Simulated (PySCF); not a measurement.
Isomers of [C6H7N2]-.

All values: PBE0/pcSseg-1 (PySCF) at GFN2-xTB geometries, gas phase, one conformer each.

(1) Rank by LUMO energy, lowest first.
A. `[CH3:1][CH:2]([CH3:3])[C-:4]([C:5]#[N:6])[C:7]#[N:8]` (charge -1) with C1–C2–C4–C5 -61°
B. `[CH2:1]=[C:2]([CH3:3])[c:4]1[cH:5][n-:6][cH:7][n:8]1` (charge -1) with C1–C2–C4–C5 180°
C. `[cH:1]1[cH:2][n-:3][c:4]([CH:5]2[CH2:6][CH2:7]2)[n:8]1` (charge -1) with N3–C4–C5–C6 137°

(2) Rank by HOMO–LUMO gap, lowest first.
A. `[cH:1]1[cH:2][n-:3][c:4]([CH:5]2[CH2:6][CH2:7]2)[n:8]1` (charge -1) with N3–C4–C5–C6 137°
B. `[CH3:1][CH:2]([CH3:3])[C-:4]([C:5]#[N:6])[C:7]#[N:8]` (charge -1) with C1–C2–C4–C5 -61°
C. `[CH2:1]=[C:2]([CH3:3])[c:4]1[cH:5][n-:6][cH:7][n:8]1` (charge -1) with C1–C2–C4–C5 180°
D. `[CH2:1]=[CH:2][c:3]1[cH:4][c:5]([NH2:6])[cH:7][n-:8]1` (charge -1) with C1–C2–C3–C4 180°

## Answers

(1) B (4.38 eV), A (4.76 eV), C (5.23 eV).

(2) D (4.64 eV), C (5.14 eV), B (5.40 eV), A (5.71 eV).

All values together:

| SMILES | HOMO (eV) | LUMO (eV) | lowest IAO charge (e) | highest IAO charge (e) | lowest Hirshfeld charge (e) | highest Hirshfeld charge (e) |
| --- | --- | --- | --- | --- | --- | --- |
| CC(C)[C-](C#N)C#N | -0.64 | 4.76 | -0.447 (N) | +0.135 (H) | -0.391 (N) | +0.028 (H) |
| c1c[n-]c(C2CC2)n1 | -0.48 | 5.23 | -0.459 (N) | +0.151 (H) | -0.303 (N) | +0.029 (H) |
| C=C(C)c1c[n-]cn1 | -0.76 | 4.38 | -0.436 (N) | +0.146 (H) | -0.305 (N) | +0.029 (H) |
| C=Cc1cc(N)c[n-]1 | 0.07 | 4.71 | -0.553 (N) | +0.229 (H) | -0.269 (N) | +0.091 (H) |

Conformers: `[CH3:1][CH:2]([CH3:3])[C-:4]([C:5]#[N:6])[C:7]#[N:8]` (charge -1) with C1–C2–C4–C5 -61°; `[cH:1]1[cH:2][n-:3][c:4]([CH:5]2[CH2:6][CH2:7]2)[n:8]1` (charge -1) with N3–C4–C5–C6 137°; `[CH2:1]=[C:2]([CH3:3])[c:4]1[cH:5][n-:6][cH:7][n:8]1` (charge -1) with C1–C2–C4–C5 180°; `[CH2:1]=[CH:2][c:3]1[cH:4][c:5]([NH2:6])[cH:7][n-:8]1` (charge -1) with C1–C2–C3–C4 180°.

Run times: 4 timed runs behind this (PBE0/pcSseg-1 NMR shielding; inputs of 15 atoms) took 23 to 51 s of wall time each, on one thread of Arm Neoverse N1 or Arm Neoverse V2 (where recorded). Some hosts were shared with other jobs.
